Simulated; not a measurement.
## Nudged elastic band run: Cl2GaH5O2Si

The input (input.yaml):

```yaml
crystal:
  periodic: [false, false, false]
  atoms:
    - { symbol: Ga, position_ang: [-0.05977, 0.109153, 0.315081] }
    - { symbol: O, position_ang: [-0.800531, -0.78955, 1.665477] }
    - { symbol: H, position_ang: [-1.519692, -1.384573, 1.530997] }
    - { symbol: Cl, position_ang: [1.820835, -0.570139, -0.533227] }
    - { symbol: Cl, position_ang: [-1.356154, 1.173742, -1.057391] }
    - { symbol: O, position_ang: [0.610351, 1.471937, 1.667822] }
    - { symbol: Si, position_ang: [1.894615, 2.605795, 1.693671] }
    - { symbol: H, position_ang: [3.074461, 1.9651, 2.293109] }
    - { symbol: H, position_ang: [2.100976, 2.981384, 0.29238] }
    - { symbol: H, position_ang: [1.43993, 3.738125, 2.518078] }
    - { symbol: H, position_ang: [0.216578, 1.180326, 2.486604] }
basis:
  gaussian: { orbitals: def2-SVP }
hamiltonian:
  xc: hf
neb:
  order_check: false
  images: 5
  f_tol: 0.05
  max_iterations: 60
  final_atoms:
    - { symbol: Ga, position_ang: [0.3001079, 0.3264809, 0.21160858] }
    - { symbol: O, position_ang: [-0.71089433, -0.58491737, 1.76821335] }
    - { symbol: H, position_ang: [-1.63946502, -0.7617459, 1.66733258] }
    - { symbol: Cl, position_ang: [1.6191918, -1.18327013, -0.58051281] }
    - { symbol: Cl, position_ang: [-1.42072068, 0.87317145, -0.99017261] }
    - { symbol: O, position_ang: [0.97908276, 1.5498927, 1.30041137] }
    - { symbol: Si, position_ang: [1.98111234, 2.796157, 1.64017704] }
    - { symbol: H, position_ang: [3.27600265, 2.30132838, 2.16610598] }
    - { symbol: H, position_ang: [2.24758991, 3.61585389, 0.43370251] }
    - { symbol: H, position_ang: [1.36209846, 3.66159165, 2.67237302] }
    - { symbol: H, position_ang: [-0.57250678, -0.11324257, 2.58336198] }
  initial_path:
    images:
      - { positions_ang: [[-0.05977, 0.109153, 0.315081], [-0.800531, -0.78955, 1.665477], [-1.519692, -1.384573, 1.530997], [1.820835, -0.570139, -0.533227], [-1.356154, 1.173742, -1.057391], [0.610351, 1.471937, 1.667822], [1.894615, 2.605795, 1.693671], [3.074461, 1.9651, 2.293109], [2.100976, 2.981384, 0.29238], [1.43993, 3.738125, 2.518078], [0.216578, 1.180326, 2.486604]] }
      - { positions_ang: [[-0.03889448, 0.07360871, 0.20869496], [-0.56572929, -0.50748748, 1.82130046], [-1.35724014, -0.98125875, 1.83166801], [1.87731898, -0.41800435, -0.699031], [-1.53109134, 0.80320434, -1.10972758], [0.57587245, 1.62428339, 1.32201544], [1.81840142, 2.50002557, 1.72652625], [2.82192824, 1.66229368, 2.27163934], [2.28846541, 3.05088373, 0.60258224], [1.30201118, 3.46933333, 2.65744104], [0.23055656, 1.20441783, 2.23949184]] }
      - { positions_ang: [[-0.01801895, 0.03806442, 0.10230892], [-0.33092757, -0.22542495, 1.97712393], [-1.19478828, -0.57794451, 2.13233903], [1.93380297, -0.2658697, -0.86483499], [-1.70602869, 0.43266669, -1.16206415], [0.54139391, 1.77662978, 0.97620888], [1.74218783, 2.39425613, 1.7593815], [2.56939549, 1.35948736, 2.25016967], [2.47595482, 3.12038346, 0.91278448], [1.16409236, 3.20054165, 2.79680407], [0.24453511, 1.22850967, 1.99237967]] }
      - { positions_ang: [[0.00285657, 0.00252013, -0.00407712], [-0.09612586, 0.05663757, 2.13294739], [-1.03233642, -0.17463026, 2.43301004], [1.99028695, -0.11373505, -1.03063899], [-1.88096603, 0.06212903, -1.21440073], [0.50691536, 1.92897616, 0.63040231], [1.66597425, 2.2884867, 1.79223675], [2.31686273, 1.05668105, 2.22870001], [2.66344423, 3.18988318, 1.22298672], [1.02617355, 2.93174998, 2.93616711], [0.25851367, 1.2526015, 1.74526751]] }
      - { positions_ang: [[0.10194035, 0.11050706, 0.06781811], [-0.30104868, -0.15721408, 2.01136938], [-1.23471262, -0.37033547, 2.17778422], [1.86658857, -0.47024674, -0.88059693], [-1.72755091, 0.33247651, -1.13965802], [0.6643045, 1.80261501, 0.85373866], [1.77102028, 2.45771013, 1.74155018], [2.63657604, 1.47156349, 2.20783533], [2.52482612, 3.33187342, 0.95989199], [1.13814852, 3.17503054, 2.84823574], [-0.01849315, 0.79732015, 2.02463233]] }
      - { positions_ang: [[0.20102412, 0.21849398, 0.13971334], [-0.50597151, -0.37106572, 1.88979136], [-1.43708882, -0.56604069, 1.9225584], [1.74289018, -0.82675844, -0.73055487], [-1.5741358, 0.60282398, -1.06491531], [0.82169363, 1.67625385, 1.07707502], [1.87606631, 2.62693356, 1.69086361], [2.95628934, 1.88644593, 2.18697066], [2.38620801, 3.47386365, 0.69679725], [1.25012349, 3.41831109, 2.76030438], [-0.29549997, 0.34203879, 2.30399716]] }
      - { positions_ang: [[0.3001079, 0.3264809, 0.21160858], [-0.71089433, -0.58491737, 1.76821335], [-1.63946502, -0.7617459, 1.66733258], [1.6191918, -1.18327013, -0.58051281], [-1.42072068, 0.87317145, -0.99017261], [0.97908276, 1.5498927, 1.30041137], [1.98111234, 2.796157, 1.64017704], [3.27600265, 2.30132838, 2.16610598], [2.24758991, 3.61585389, 0.43370251], [1.36209846, 3.66159165, 2.67237302], [-0.57250678, -0.11324257, 2.58336198]] }
```

Launched with:

```bash
$ dft run input.yaml --threads 4 --pin off --max-ram 5120MiB --backend cpu --events-out ev --progress --plain --runs-dir out
```

Output, in part (warnings, iteration lines, the closing report on the highest movable image, with atoms numbered from 0):

```
NEB end point (image 0): max|allowed force component| = 2.624e-2 eV/Å (the criterion of neb.relax_end_points is 1.000e-2)
NEB end point (image 6): max|allowed force component| = 2.791e-2 eV/Å (the criterion of neb.relax_end_points is 1.000e-2)
NEB iter   1: max|band force component| = 7.536e0 eV/Å  barrier→ = 3.6084 eV  barrier← = 3.8935 eV  Δτ_max = 0.2000 Å  (203 SCF iters)
NEB iter   2: max|band force component| = 2.734e0 eV/Å  barrier→ = 1.7570 eV  barrier← = 2.0421 eV  Δτ_max = 0.2000 Å  (146 SCF iters)
NEB iter   3: max|band force component| = 2.868e0 eV/Å  barrier→ = 1.2301 eV  barrier← = 1.5153 eV  Δτ_max = 0.0995 Å  (141 SCF iters)
NEB iter   4: max|band force component| = 7.502e-1 eV/Å  barrier→ = 1.0836 eV  barrier← = 1.3688 eV  Δτ_max = 0.2000 Å  (121 SCF iters)
NEB iter   5: max|band force component| = 5.790e-1 eV/Å  barrier→ = 0.8185 eV  barrier← = 1.1036 eV  Δτ_max = 0.2000 Å  (125 SCF iters)
NEB iter   6: max|band force component| = 5.236e-1 eV/Å  barrier→ = 0.7170 eV  barrier← = 1.0021 eV  Δτ_max = 0.1965 Å  (134 SCF iters)
NEB iter   7: max|band force component| = 6.911e-1 eV/Å  barrier→ = 0.5544 eV  barrier← = 0.8395 eV  Δτ_max = 0.0997 Å  (124 SCF iters)
NEB iter   8: max|band force component| = 1.291e0 eV/Å  barrier→ = 0.5109 eV  barrier← = 0.7960 eV  CI = image 3  Δτ_max = 0.0990 Å  (120 SCF iters)
NEB iter   9: max|band force component| = 8.662e-1 eV/Å  barrier→ = 0.7027 eV  barrier← = 0.9878 eV  CI = image 3  Δτ_max = 0.1638 Å  (126 SCF iters)
NEB iter  10: max|band force component| = 1.122e0 eV/Å  barrier→ = 0.7569 eV  barrier← = 1.0420 eV  CI = image 3  Δτ_max = 0.0807 Å  (127 SCF iters)
NEB iter  11: max|band force component| = 4.739e-1 eV/Å  barrier→ = 0.7064 eV  barrier← = 0.9915 eV  CI = image 3  Δτ_max = 0.0759 Å  (119 SCF iters)
NEB iter  12: max|band force component| = 1.931e-1 eV/Å  barrier→ = 0.6796 eV  barrier← = 0.9647 eV  CI = image 3  Δτ_max = 0.1539 Å  (118 SCF iters)
NEB iter  13: max|band force component| = 2.406e-1 eV/Å  barrier→ = 0.6531 eV  barrier← = 0.9382 eV  CI = image 3  Δτ_max = 0.0777 Å  (121 SCF iters)
NEB iter  14: max|band force component| = 1.504e-1 eV/Å  barrier→ = 0.6423 eV  barrier← = 0.9274 eV  CI = image 3  Δτ_max = 0.0778 Å  (116 SCF iters)
NEB iter  15: max|band force component| = 3.665e-1 eV/Å  barrier→ = 0.6330 eV  barrier← = 0.9181 eV  CI = image 3  Δτ_max = 0.0388 Å  (116 SCF iters)
NEB iter  16: max|band force component| = 1.631e-1 eV/Å  barrier→ = 0.6295 eV  barrier← = 0.9146 eV  CI = image 3  Δτ_max = 0.0773 Å  (118 SCF iters)
NEB iter  17: max|band force component| = 1.866e-1 eV/Å  barrier→ = 0.6246 eV  barrier← = 0.9097 eV  CI = image 3  Δτ_max = 0.0389 Å  (118 SCF iters)
NEB iter  18: max|band force component| = 1.113e-1 eV/Å  barrier→ = 0.6228 eV  barrier← = 0.9079 eV  CI = image 3  Δτ_max = 0.0390 Å  (117 SCF iters)
NEB iter  19: max|band force component| = 8.924e-2 eV/Å  barrier→ = 0.6216 eV  barrier← = 0.9067 eV  CI = image 3  Δτ_max = 0.0388 Å  (116 SCF iters)
NEB iter  20: max|band force component| = 6.125e-2 eV/Å  barrier→ = 0.6209 eV  barrier← = 0.9060 eV  CI = image 3  Δτ_max = 0.0389 Å  (118 SCF iters)
NEB iter  21: max|band force component| = 6.130e-2 eV/Å  barrier→ = 0.6207 eV  barrier← = 0.9058 eV  CI = image 3  Δτ_max = 0.0194 Å  (119 SCF iters)
NEB iter  22: max|band force component| = 3.852e-2 eV/Å  barrier→ = 0.6206 eV  barrier← = 0.9057 eV  CI = image 3  Δτ_max = 0.0000 Å  (270 SCF iters)
Total energy: -89342.23559194 eV, -3283.2665996616 hartree
Atom 0 at     0.063331     0.205528     0.041232 Å, force     0.001592     0.001988     0.004472 eV/Å
Atom 1 at    -0.552947    -0.423614     1.730385 Å, force    -0.002771    -0.002549    -0.009752 eV/Å
Atom 2 at    -1.455499    -0.549214     1.983426 Å, force     0.003162     0.002566     0.005313 eV/Å
Atom 3 at     1.580338    -0.978385    -0.908966 Å, force    -0.000424    -0.000196    -0.000198 eV/Å
Atom 4 at    -1.491288     1.101034    -1.148562 Å, force    -0.000033     0.001118     0.000312 eV/Å
Atom 5 at     0.761461     1.368307     1.414483 Å, force     0.003207    -0.002423     0.003791 eV/Å
Atom 6 at     1.869885     2.538261     1.848262 Å, force     0.000437    -0.002024    -0.003880 eV/Å
Atom 7 at     3.015855     1.910872     2.536366 Å, force    -0.001672     0.000720     0.003044 eV/Å
Atom 8 at     2.322522     3.215759     0.618022 Å, force    -0.001269     0.001677    -0.000692 eV/Å
Atom 9 at     1.215118     3.501635     2.756436 Å, force    -0.000271     0.000075    -0.002239 eV/Å
Atom 10 at     0.092824     0.591117     2.001518 Å, force    -0.001958    -0.000952    -0.000169 eV/Å
Dipole moment:    -0.136553     0.233710     0.681713 e Å
```

It converged. A vibrational analysis at the climbing image gives one clearly imaginary mode, 1570i cm⁻¹: a first-order saddle point. The orbitals stay closed-shell, which can raise the energy where a bond breaks towards radicals; this wasn't checked here.

Final band (atoms are numbered from 1 in the order of the input):

| image | path coordinate (Å) | energy (eV) | O6–H11 (Å) | O2–H11 (Å) |
| --- | --- | --- | --- | --- |
| 0 | 0.00 | 0.00 | 0.95 | 2.36 |
| 1 | 0.62 | 0.02 | 0.96 | 2.16 |
| 2 | 1.24 | 0.11 | 0.96 | 1.88 |
| 3 | 1.85 | 0.62 | 1.18 | 1.23 |
| 4 | 2.48 | -0.13 | 1.87 | 0.96 |
| 5 | 3.10 | -0.27 | 2.44 | 0.95 |
| 6 | 3.73 | -0.29 | 2.61 | 0.95 |

Time of the run: 89 s on 4 threads of AMD EPYC 9R45 96-Core Processor (Zen 5), with other jobs on the host, peak memory 0.45 GiB.
